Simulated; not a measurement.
Exchange energies: the exact (Fock) value of the Kohn-Sham orbitals and density-functional approximations, in hartree. Species: Au [Xe] 4f14 5d10 6s1; Mc [Rn] 5f14 6d10 7s2 7p3. All-electron calculation, non-relativistic Kohn-Sham, exchange-only B88, spin-polarised, spherical densities, point nucleus. Program: a radial shooting solver on a logarithmic mesh with Libxc functionals. Every spin shell is full or empty, so the densities are truly spherical. Functionals are evaluated on that one density, not self-consistently.

| functional | Au | Mc |
|---|---|---|
| exact | -338.019 | -620.405 |
| LDA | -325.25 | -600.20 |
| PBEsol | -332.06 | -610.57 |
| PW91 | -338.32 | -620.38 |
| OPTX | -344.52 | -634.46 |
| SOGGA | -332.04 | -610.54 |
| G96 | -339.72 | -623.16 |
| revTPSS | -335.10 | -614.81 |
| MS2 | -335.89 | -615.97 |
| Tao-Mo | -335.33 | -615.14 |

Time and hardware: of two timed runs behind this, the shorter took 0.21 s of wall time and the longer 0.26 s, on one thread (processor not recorded).
